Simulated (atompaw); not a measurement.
## Building the PAW (atompaw) potential for selenium (Se) (PBE, scalar-relativistic).

atompaw 4.2.0.5 input, output lines left out:

```
Se 34
GGA-PBE scalarrelativistic loggrid 1500 logderivrange -18 5 576
4 4 3 0 0 0
4 1 4
0 0 0
c
c
v
v
c
v
v
v
2
1.15 1.05 0.90 1.00
n
n
y
-1.15
n
custom rrkj gramschmidtortho gaussian
bessel
0.75
0.90
0.85
0.95
1.15
1.15
```

All-electron outer shells of the reference configuration (PBE, scalar-relativistic, ld1.x):

```csv
shell,level (eV),outermost node (bohr),outermost maximum (bohr)
2s,-1607.20,0.06,0.17
2p,-1413.61,–,0.13
3s,-213.51,0.24,0.50
3p,-152.98,0.21,0.50
3d,-53.12,–,0.45
4s,-17.29,0.70,1.51
4p,-6.51,0.74,1.82
```

What the tests gave:

| Property | Result |
| --- | --- |
| Cutoffs needed | 180 Ry and 300 Ry (the cutoffs (Ry, on a coarse ladder) from which the occupation-weighted sum of valence levels, in a spherical-Bessel basis at the reference potential, stays within 10 and 1 mRy of its value at 400 Ry) |
| Ghost test | no extra level below or beside the all-electron valence levels (s, p, d, f tested) (spherical-Bessel basis up to 400 Ry, 20 bohr box) |
| Lowest eigenvalue of the overlap operator | 0.11 (s channel) |
| Overlap eigenvalues printed by atompaw (projector basis) | 0.148, 0.201, 0.358, 8.08, 14.7, 88.2 |
| Share of each valence orbital outside the PAW sphere | 3s 1 %, 4s 86 %, 3p 2 %, 4p 93 %, 3d 7 % |

Generation and tests took about 7.5 s on one core of a shared server CPU.
